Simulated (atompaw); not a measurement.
Fe: PAW (atompaw) pseudisation with PBEsol, scalar-relativistic reference atom.

- Element: Fe (Z = 26)
- Generator: atompaw 4.2.0.5
- Type: PAW
- Functional: PBEsol
- Relativity: scalar-relativistic
- Frozen core: [Ne]
- Valence charge: 16
- Reference configuration: 3s2 3p6 3d6 4s0 4p0 (charge +2)
- Partial waves: 3s (bound): rc 0.90 bohr; 4s (bound, empty): rc 1.90 bohr; 3p (bound): rc 1.42 bohr; 4p (bound, empty): rc 1.35 bohr; 3d (bound): rc 1.90 bohr; 3d channel at -0.85 Ry: rc 1.90 bohr
- Local potential: troulliermartins scheme with l = 3 at 0 Ry, radius 1.85 bohr
- Core correction: smooth core density matched at 1.40 bohr
- Augmentation charge: sinc compensation charge, radius 1.90 bohr; PAW radius 1.90 bohr; waves and projectors: custom polynom2 7 10 vanderbiltortho

All-electron outer shells of the reference configuration (PBEsol, scalar-relativistic, ld1.x):

```json
{"shell": "2p", "level (eV)": "-716.15", "outermost node (bohr)": "–", "outermost maximum (bohr)": "0.18"}
{"shell": "3s", "level (eV)": "-112.17", "outermost node (bohr)": "0.33", "outermost maximum (bohr)": "0.70"}
{"shell": "3p", "level (eV)": "-78.35", "outermost node (bohr)": "0.30", "outermost maximum (bohr)": "0.72"}
{"shell": "3d", "level (eV)": "-25.68", "outermost node (bohr)": "–", "outermost maximum (bohr)": "0.71"}
{"shell": "4s", "level (eV)": "-19.99", "outermost node (bohr)": "1.00", "outermost maximum (bohr)": "2.15"}
{"shell": "4p", "level (eV)": "-14.08", "outermost node (bohr)": "1.08", "outermost maximum (bohr)": "2.60"}
```

Results:

| Quantity | Value |
| --- | --- |
| Cutoffs needed | 100 Ry and 300 Ry (the cutoffs (Ry, on a coarse ladder) from which the occupation-weighted sum of valence levels, in a spherical-Bessel basis at the reference potential, stays within 10 and 1 mRy of its value at 400 Ry) |
| Ghost test | no extra level below or beside the all-electron valence levels (s, p, d, f tested) (spherical-Bessel basis up to 400 Ry, 20 bohr box) |
| Lowest eigenvalue of the overlap operator | 0.53 (s channel) |
| Overlap eigenvalues printed by atompaw (projector basis) | 0.585, 3.63, 4.26, 245, 534, 5.21e+03 |
| Share of each valence orbital outside the PAW sphere | 3s 0 %, 4s 75 %, 3p 1 %, 4p 87 %, 3d 9 % |

Generation and tests took about 2.5 s on one core of a shared server CPU.
